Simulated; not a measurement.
Reactions of BFH4SeSi, SMILES `B[SiH](F)[SeH]`.

Computed with an electronic-structure code on PBE0-D4/def2-TZVP structures; ΔE is electronic, products minus reactants. CBS: MP2 limit from def2 TZ/QZ plus the TZ coupled-cluster correction, frozen cores. This one scheme is used for every species. No spin–orbit coupling; open shells (•) take unrestricted orbitals. def2 core potentials past Kr. For I, Se, Sn outer-core shells are correlated without core-valence functions, which leaves a few kJ/mol of doubt a bond. Scalar relativity is left out up to krypton. Each species was taken in one conformer, which may not be the lowest. Close contacts that the SMILES don't draw, and that count in the energies: Se···B 2.25 Å in `B[SiH](F)[SeH]`; I···B 2.62 Å in `B[SiH](F)I`.

(1) Order these by ΔE at CCSD(T)/CBS, lowest first. (Estimate.)
A. `B[SiH](F)[SeH]` → `B[SeH]` + `F[SiH]`
B. `B[SiH](F)[SeH]` + HI → `B[SiH](F)I` + H₂Se
C. `B[SiH](F)[SeH]` → `B[Se][SiH2]F`
D. `B[SiH](F)[SeH]` → `[BH2]`• + `F[SiH][SeH]`•
E. `B[SiH](F)[SeH]` + `[SnH4]` → `[SeH][SnH3]` + `B[SiH2]F`
F. `B[SiH](F)[SeH]` + NH₃ → `N[SiH](F)[SeH]` + BH₃

Largest T1 diagnostic: 0.015, for `F[SiH]`.

Answers

(1) C (-0.99 eV), F (-0.72 eV), B (-0.19 eV), E (+0.03 eV), A (+1.74 eV), D (+4.14 eV).

Wall times of runs on species here (2 to 8 atoms): PBE0-D4/def2-TZVP relaxation (15 runs), 2 to 91 s each; PBE0-D4/def2-TZVP vibrational analysis (13 runs), 1.7 s to 3.5 min each. They ran on 2 to 4 threads of various AMD EPYC, Arm Neoverse and Intel Xeon processors (where recorded). Some hosts were shared, so the times are rough. The program was a development build.
